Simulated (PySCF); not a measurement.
Spectrum to structure. Computed with TDDFT PBE0/def2-SVPD, vertical, gas phase, core orbitals frozen in the response (PySCF 2.14.0, density-fitted response routines). Geometries: GFN2-xTB, one conformer each.

```tsv
state	λ (nm)	f
S1	176.2	0.013
S2	167.2	0.012
S3	161.8	0.011
S4	160.8	0.016
S5	156.8	0.011
S6	155.6	0.0030
```

Triplets computed (Tamm–Dancoff): 6.88, 7.26 eV.

Orbital energies (eV): HOMO-3 -9.30, HOMO-2 -8.73, HOMO-1 -8.47, HOMO -7.79, LUMO 0.36, LUMO+1 0.73, LUMO+2 0.95.

Problem. Which structure fits?
A. `O=C(N[SiH3])C`
B. `C#C[Si@@](C)(O)P`
C. `[SiH3]C1=CC=CC=N1`
D. `COCC([SiH3])[SiH3]`

Solution. D. Its S1, at 7.04 eV, is the highest among the candidates; the nearest of the others has S1 at 5.76 eV. S1 is HOMO→LUMO (90%). Löwdin shares by element: HOMO oxygen 55%, carbon 19% or more, hydrogen 6% or more (atoms not listed hold the other 20%); LUMO silicon 35%, carbon 15% or more (atoms not listed hold the other 50%). At the same level the other candidates give, for their lowest levels:
- `C#C[Si@@](C)(O)P`: 219 nm (f 0.004); 202 nm (f 0.063); 198 nm (f 0.011); 194 nm (f 0.011); 190 nm (f 0.008); T1 4.87 eV; HOMO -7.29, LUMO -0.36 eV
- `CC(=O)N[SiH3]`: 215 nm (f 0.000); 184 nm (f 0.016); 181 nm (f 0.000); 173 nm (f 0.125); 160 nm (f 0.067); T1 5.26 eV; HOMO -7.71, LUMO 0.18 eV
- `[SiH3]c1ccccn1`: 278 nm (f 0.004); 256 nm (f 0.000); 224 nm (f 0.070); 198 nm (f 0.094); 184 nm (f 0.003); T1 3.79 eV; HOMO -7.21, LUMO -1.11 eV

Shape of the structure used: `[CH3:1][O:2][CH2:3][CH:4]([SiH3:5])[SiH3:6]`: C1–O2–C3–C4 172°, O2–C3–C4–Si5 -36°.

Timing: 4 timed runs behind this (TDDFT PBE0/def2-SVPD; inputs of 12 to 18 atoms) took 12 to 59 s of wall time each, on one thread of Arm Neoverse V2 (where recorded). Some hosts were shared with other jobs.
